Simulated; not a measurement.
Calculated with an electronic-structure code (gas phase, PBE0-D4/def2-TZVP geometries, no zero-point term in ΔE). CCSD(T)/CBS is the MP2 limit (def2-TZVPP, def2-QZVPP) plus CCSD(T) − MP2 in def2-TZVPP, frozen cores. DFT in def2-TZVPP. For Br outer-core shells are correlated without core-valence functions, which leaves a few kJ/mol of doubt a bond. Scalar relativity is left out up to krypton.

`BB1OC1F` + `C=C(Cl)Br` → `BC(=C)Br` + `FC1OB1Cl`  (formal exchange of groups at a B–B bond)

Q: Is it downhill or uphill in electronic energy at CCSD(T)/CBS, and by how much? (An estimate is asked.)

A: Computed: Downhill: ΔE = -1.78 eV.

Q: What do these levels give: PBE-D4, B97M-V, revPBE, r2SCAN, RPA@PBE/def2-TZVPP, CCSD(T)/def2-TZVPP? (Estimate.)

A: the program gave: PBE-D4 -1.62, B97M-V -1.73, revPBE -1.61, r2SCAN -1.71, RPA@PBE/def2-TZVPP -1.83, CCSD(T)/def2-TZVPP -1.82 eV.

Largest T1 diagnostic among the species: 0.016.

From PBE to PBE0 (25 % exact exchange), in def2-TZVPP and without D4, ΔE moves by −0.09 eV. In def2-TZVPP, CCSD(T) changes the Hartree–Fock value by +0.10 eV (the triples alone add +0.00 eV) and MP2 changes it by +0.04 eV. At CCSD(T), def2-SVP lies −0.18 eV from the extrapolated value and def2-TZVPP −0.03 eV.

Wall-clock times of runs on species here (6 to 8 atoms): PBE-D4/def2-TZVPP single point (4 runs), 1.1 to 3.5 s each; PBE0-D4/def2-TZVP vibrational analysis (4 runs), 46 s to 2.5 min each. They ran on 2 to 4 threads of Arm Neoverse V1 (where recorded). Some hosts were shared, and the program was a development build.
